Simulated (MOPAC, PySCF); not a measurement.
(C6H5Sn)4Se6, neutral singlet in the gas phase. In the def2 sets core potentials replace the inner electrons of Sn.

Z-matrix (Å, degrees):
```
Sn
C 1 2.1572
C 2 1.4078 1 120.20
H 3 1.1021 2 120.52 1 1.10
C 3 1.4046 4 119.62 2 -179.77
H 5 1.1009 3 119.74 4 -0.06
C 5 1.4041 6 120.16 3 -179.89
H 7 1.1007 5 119.97 6 -0.09
C 7 1.4043 8 119.97 5 -179.93
H 9 1.1009 7 120.15 8 0.07
C 9 1.4045 10 119.75 7 -179.90
H 11 1.1022 9 119.60 10 0.20
Se 1 2.5646 2 106.06 3 -23.34
Se 1 2.5730 2 104.75 3 -144.99
Sn 14 2.5731 1 100.62 2 -178.88
C 15 2.1572 14 104.72 1 -178.86
C 16 1.4078 15 120.23 14 -144.94
H 17 1.1021 16 120.52 15 1.11
C 17 1.4046 18 119.62 16 -179.77
H 19 1.1009 17 119.74 18 -0.06
C 19 1.4041 20 120.16 17 -179.89
H 21 1.1007 19 119.97 20 -0.09
C 21 1.4043 22 119.97 19 -179.93
H 23 1.1009 21 120.15 22 0.07
C 23 1.4045 24 119.75 21 -179.90
H 25 1.1022 23 119.60 24 0.20
Se 15 2.5645 16 106.10 17 -23.28
Sn 13 2.5812 1 100.89 2 -179.21
C 28 2.1573 13 104.30 1 179.72
C 29 1.4075 28 120.54 13 -111.78
H 30 1.1021 29 120.45 28 -0.52
C 30 1.4046 31 119.65 29 179.95
H 32 1.1010 30 119.74 31 -0.04
C 32 1.4040 33 120.19 30 179.97
H 34 1.1007 32 119.98 33 0.06
C 34 1.4045 35 119.96 32 179.97
H 36 1.1010 34 120.12 35 -0.04
C 36 1.4044 37 119.76 34 179.96
H 38 1.1020 36 119.54 37 -0.17
Se 28 2.5646 29 106.38 30 8.26
Se 28 2.5723 29 105.00 30 130.03
Sn 41 2.5722 28 101.00 29 178.58
C 42 2.1573 41 104.98 28 178.60
C 43 1.4075 42 120.54 41 130.55
H 44 1.1021 43 120.46 42 -0.53
C 44 1.4046 45 119.65 43 179.94
H 46 1.1010 44 119.74 45 -0.04
C 46 1.4040 47 120.19 44 179.96
H 48 1.1007 46 119.98 47 0.06
C 48 1.4045 49 119.96 46 179.97
H 50 1.1010 48 120.13 49 -0.04
C 50 1.4044 51 119.76 48 179.96
H 52 1.1020 50 119.54 51 -0.18
Se 42 2.5646 43 106.38 44 8.77
```
Charge 0, spin multiplicity 1.

All levels are single points at this geometry (PBE-D3(BJ)/def2-SVP); Pople sets use spherical d functions. Orbital energies aren't observables, and empty levels follow the basis.

```
level                          HOMO (eV)  LUMO (eV)  gap (eV)  dipole (D)  vertical IE, Delta-SCF (eV)
-----------------------------  ---------  ---------  --------  ----------  ---------------------------
PBE-D3(BJ)/def2-SVP in PySCF       -5.52      -2.75      2.77        0.04                            –
PBE0-D3(BJ)/def2-SVP in PySCF      -6.71      -2.10      4.61        0.04                         7.83
AM1 in MOPAC                       -8.93      -4.37      4.56        0.13                            –
PM3 in MOPAC                       -9.78      -4.13      5.65        0.01                            –
PM6 in MOPAC                       -9.30      -2.66      6.64        0.06                            –
PM7 in MOPAC                       -8.72      -3.38      5.35        0.10                            –
```
